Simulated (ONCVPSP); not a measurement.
Transferability test, ONCV potential for Am

* Element: Am
* Generator: ONCVPSP 4.0.1
* Type: optimised norm-conserving Vanderbilt (ONCV)
* Functional: PBEsol
* Relativity: scalar-relativistic
* Frozen core: [Xe] 4f14 5d10 5f6
* Valence charge: 11
* Reference configuration: 6s2 6p6 6d1 7s1.5 7p0.5
* Partial waves: 6s+7s: rc 2.50 bohr, ncon 4, nbas 9, qcut 5.7 1/bohr, 2 projectors; 6p+7p: rc 2.95 bohr, ncon 4, nbas 8, qcut 3.6 1/bohr, 2 projectors; 6d: rc 4.00 bohr, ncon 3, nbas 8, qcut 3.8 1/bohr, 2 projectors, debl 1.1 Ha
* Local potential: polynomial inside 1.90 bohr (lpopt 4, dvloc0 0 Ha)
* Core correction: none

Energies are relative to the spin-unpolarised reference configuration 6s2 6p6 6d1 7s1.5 7p0.5; without spin polarisation the order of configurations can differ from experiment.

```tsv
valence configuration	charge	ΔE all-electron (eV)	error AE − PS (meV)
6s2 6p6 6d1 7s1 7p0	+1	5.348	-2.1
6s2 6p6 6d0 7s2 7p1	0	-0.248	+6.3
```

**Question.** What are ΔE and the potential's error for 6s2 6p6 6d1 7s2 7p0?

**Answer.** ΔE = -1.723 eV all-electron; the error (AE − PS) is +1.2 meV.

**Question.** What are ΔE and the potential's error for 6s2 6p6 6d1 7s0 7p0?

**Answer.** ΔE = 17.968 eV all-electron; the error (AE − PS) is +0.3 meV.

The ONCVPSP run behind this took 6.5 s (wall time) on one thread (processor not recorded).
